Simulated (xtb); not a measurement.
F$_{6}$Ru (SMILES [F][Ru]([F])([F])([F])([F])[F]), triplet, geometry from GFN2-xTB (such geometries of metal compounds can be far from the true shape).

xtb was given this input:
```
$ xtb mol.xyz --gfn 2 --uhf 2 --ohess --json

# file mol.xyz
7

Ru     0.00000000    -0.00000000     0.00000000
F      1.11244871    -0.44890361    -1.39875666
F     -1.11244871     0.44890361     1.39875666
F     -1.15977093     0.80852538    -1.18186077
F     -0.90164630    -1.59384724    -0.20557649
F      0.90164630     1.59384724     0.20557649
F      1.15977093    -0.80852538     1.18186077
```

Task: What does this run give for the dipole moment, zero-point energy, harmonic frequencies (imaginary ones negative), total energy at the end of the optimisation?

Result: 
```yaml
dipole_moment: 0.00 D
zero_point_energy: 6.2 kcal/mol
harmonic frequencies (imaginary ones negative): 160, 160, 160, 165, 165, 165, 245, 245, 245, 306, 306, 442, 525, 525, 525 cm⁻¹
total_energy_at_the_end_of_the_optimisation: -31.5701 Eh
```
